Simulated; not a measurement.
Reaction (redistribution): `O[SiH](F)[SeH]` + `C[Se][In]([F])[F]` → `[F][In]([F])[SeH]` + `C[Se][SiH](O)F`

Gas-phase electronic energies from the program, PBE0-D4/def2-TZVP geometries. CCSD(T)/CBS adds triple-zeta CCSD(T) − MP2 to the extrapolated MP2 energy (def2 sets, frozen cores). DFT in def2-TZVPP. B3LYP here is the variant with VWN-RPA as its local correlation; programs differ in this. def2 core potentials past Kr. For In, Se outer-core shells are correlated without core-valence functions, which leaves a few kJ/mol of doubt a bond. Scalar relativity is left out up to krypton. Each species was taken in one conformer, which may not be the lowest.

**Question.** Is it downhill or uphill in electronic energy at CCSD(T)/CBS, and by how much? (Estimate.)

**Answer.** The calculation gave: Nearly level: ΔE = 0.00 eV.

**Question.** What do these levels give: PBE0-D4, B3LYP-D4, ωB97M-V, B2PLYP, PBE, SCS-MP2/def2-TZVPP, HF/def2-QZVPP, MP2/def2-QZVPP, SCS-MP2/def2-QZVPP, HF/CBS(def2), MP2/CBS(def2), CCSD/CBS(def2)? (Estimate.)

**Answer.** The calculation gave: PBE0-D4 -0.01, B3LYP-D4 0.00, ωB97M-V -0.02, B2PLYP 0.00, PBE 0.01, SCS-MP2/def2-TZVPP -0.01, HF/def2-QZVPP -0.01, MP2/def2-QZVPP 0.00, SCS-MP2/def2-QZVPP 0.00, HF/CBS(def2) -0.01, MP2/CBS(def2) 0.00, CCSD/CBS(def2) 0.00 eV.

Largest T1 diagnostic among the species: 0.015.

Wall-clock times of runs on species here (5 to 10 atoms): PBE0-D4/def2-TZVPP single point (4 runs), 2 to 3.2 s each on 2 to 4 threads; CCSD(T)/def2-TZVPP single point (4 runs), 3.9 s to 4.2 min each on 2 to 4 threads, plus one NVIDIA H100 GPU for one of the runs. They ran on various AMD EPYC, Arm Neoverse and Intel Xeon processors. The hosts and some GPUs were shared with other jobs. The program was a development build.
